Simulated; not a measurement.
Results of a calculation; reference values are marked as such.
Exchange energies: the exact (Fock) value of the Kohn-Sham orbitals and density-functional approximations, as 100 (|E| - |E exact|)/|E exact|, negative where the magnitude is too small. Species: Md48+ [Kr] 4d10 4f7; Ne9+ 1s1. Level of theory: non-relativistic Kohn-Sham, r2SCAN, spin-polarised, spherical densities, point nucleus; meta-GGA in the generalised Kohn-Sham scheme (a radial shooting solver on a logarithmic mesh with Libxc functionals). Every spin shell is full or empty, so the densities are truly spherical. Functionals are evaluated on that one density, not self-consistently.

functional          Md48+      Ne9+
exact (hartree)  -419.605  -3.12304
LDA                 -4.13    -14.22
B88                 -0.08     -0.86
PBEsol              -2.00     -6.32
RPBE                -0.33     -0.40
PW86                -0.53     -0.34
WC                  -0.83     -4.03
SOGGA               -2.01     -6.55
G96                 +0.34     -0.40
EV93                -0.47     +3.71
APBE                +0.09     -0.54
revTPSS             -1.02     +0.01
r2SCAN              -0.30     +0.01
Tao-Mo              -0.96     +0.01
TASK                -1.75     +0.01
MVS                 -0.05     +0.01

Of two timed runs behind this, the shorter took 0.08 s of wall time and the longer 0.26 s, on one thread (processor not recorded).
